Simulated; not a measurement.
Consider the formal exchange of groups at the Si–B bond: `C[SiH2]B(N)Cl` + `CCC(Cl)Cl` → `C[SiH2]C(Cl)Cl` + `CCB(N)Cl`.

Computed with an electronic-structure code on PBE0-D4/def2-TZVP structures; ΔE is electronic, products minus reactants. CCSD(T)/CBS is the MP2 limit (def2-TZVPP, def2-QZVPP) plus CCSD(T) − MP2 in def2-TZVPP, frozen cores. Functionals use def2-TZVPP. B3LYP here is the variant with VWN-RPA as its local correlation; programs differ in this. One conformer a species, not always the lowest.

`C[SiH2]B(N)Cl`:

```xyz
12

C    -0.667    0.025    1.910
Si    0.650   -0.238    0.601
B     0.057    0.459   -1.199
N     0.145   -0.268   -2.375
Cl   -0.620    2.105   -1.294
H    -1.576   -0.530    1.666
H    -0.319   -0.304    2.892
H    -0.926    1.084    1.974
H     0.988   -1.691    0.495
H     1.902    0.469    1.001
H    -0.144    0.094   -3.270
H     0.510   -1.204   -2.401
```

`CCC(Cl)Cl`:

```xyz
11

C    -0.236    1.287   -0.107
C     0.437   -0.019   -0.482
C     0.017   -1.222    0.333
Cl   -1.717   -1.573    0.141
Cl    0.418   -1.022    2.055
H    -0.026    1.555    0.929
H    -1.318    1.222   -0.230
H     0.129    2.092   -0.746
H     1.523    0.067   -0.375
H     0.236   -0.266   -1.529
H     0.537   -2.120    0.011
```

`C[SiH2]C(Cl)Cl`:

Z-matrix (Å, degrees):
```
C
Si 1 1.859
H 1 1.092 2 110.6
H 1 1.092 2 110.6 3 -120.2
H 1 1.092 2 110.4 3 119.9
C 2 1.903 1 109.9 3 60.1
H 2 1.487 1 112.2 3 -58.2
H 2 1.487 1 112.2 3 178.3
Cl 6 1.778 2 109.8 1 61.3
Cl 6 1.778 2 109.8 1 -61.3
H 6 1.088 2 113.3 1 -180.0
```

`CCB(N)Cl`:

```xyz
12

C     0.638   -1.542   -0.230
C     0.379   -0.282    0.595
B    -0.132    0.942   -0.243
N    -1.298    1.640    0.045
Cl    0.820    1.501   -1.647
H     1.027   -2.352    0.392
H    -0.277   -1.901   -0.707
H     1.365   -1.348   -1.021
H     1.312    0.021    1.087
H    -0.328   -0.503    1.403
H    -1.610    2.433   -0.489
H    -1.895    1.392    0.815
```

| level | ΔE (kJ/mol) | difference from CCSD(T)/CBS |
| --- | --- | --- |
| r2SCAN-D4 | -33.5 | 0.7 |
| PBE0-D4 | -30.5 | 3.7 |
| B3LYP-D4 | -35.4 | -1.2 |
| ωB97X-V | -32.8 | 1.4 |
| ωB97M-V | -39.0 | -4.8 |
| B2PLYP | -35.4 | -1.2 |
| r2SCAN | -33.3 | 0.9 |
| PBE0 | -29.8 | 4.4 |
| CCSD/def2-TZVPP | -34.3 | -0.1 |
| CCSD(T)/def2-TZVPP | -32.9 | 1.3 |
| HF/def2-QZVPP | -39.3 | -5.1 |
| MP2/def2-QZVPP | -37.8 | -3.6 |
| SCS-MP2/def2-QZVPP | -36.8 | -2.6 |
| HF/CBS(def2) | -39.4 | -5.2 |
| MP2/CBS(def2) | -38.1 | -3.9 |
| CCSD/CBS(def2) | -35.6 | -1.4 |
| CCSD(T)/CBS | -34.2 | 0 |

Largest T1 diagnostic among the species: 0.012.

CCSD(T)/CBS has its own doubt, a few kJ/mol and more with outer-core shells, so smaller differences from it don't rank the levels.

Wall-clock times of runs on species here (11 to 12 atoms): PBE0-D4/def2-TZVPP single point (4 runs), 1.1 to 4.2 s each; B3LYP-D4/def2-TZVPP single point (4 runs), 1.6 to 7 s each; wB97X-V/def2-TZVPP single point (4 runs), 2.6 to 11 s each; wB97M-V/def2-TZVPP single point (4 runs), 3.6 to 15 s each; MP2/def2-QZVPP single point (4 runs), 8 to 26 s each; PBE0-D4/def2-TZVP vibrational analysis (3 runs), 62 s to 2.7 min each. They ran on 4 threads of various AMD EPYC, Arm Neoverse and Intel Xeon processors. The hosts were shared with other jobs. The program was a development build.
